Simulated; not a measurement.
C₃H₇NSe, SMILES `C=C([SeH])CN`, relaxed with RKS PBE-D4/def2-SVP from a rough embedded geometry. The force threshold is 0.03 eV/Å; the program also tests the step.

Charge 0, multiplicity 1.

Start:

```xyz
12

C    -0.181   -0.565   -1.506
C    -0.470   -0.549   -0.242
Se   -1.066   -2.162    0.556
C    -0.349    0.672    0.670
N     1.089    1.054    0.759
H    -0.349   -1.426   -2.148
H     0.099    0.370   -2.020
H     0.361   -2.581    0.927
H    -0.914    1.495    0.125
H    -0.770    0.481    1.600
H     1.421    1.409   -0.176
H     1.128    1.802    1.454
```

**Question.** By how much does the energy fall, and how many steps does the optimiser take? (Best estimate.)

**Answer.** Computed: 75.09 kJ/mol, in 16 steps, 1 of them rejected.

**Question.** Which bonds change most? (Estimate.)

**Answer.** The program gave: C4–H10 from 1.038 to 1.112 Å; C1–C2 from 1.297 to 1.349 Å; C4–N5 from 1.491 to 1.460 Å; Se3–H8 from 1.533 to 1.504 Å.

**Question.** Give the relaxed structure. (Estimate.)

**Answer.** The calculation gave: 
```xyz
12

C    -0.694   -0.514   -1.792
C    -0.336   -0.570   -0.492
Se   -0.033   -2.226    0.429
C    -0.217    0.670    0.377
N     0.947    0.628    1.256
H    -0.816   -1.417   -2.408
H    -0.893    0.458   -2.269
H     0.697   -1.437    1.481
H    -0.256    1.558   -0.301
H    -1.119    0.723    1.026
H     1.816    0.761    0.725
H     0.904    1.366    1.968
```
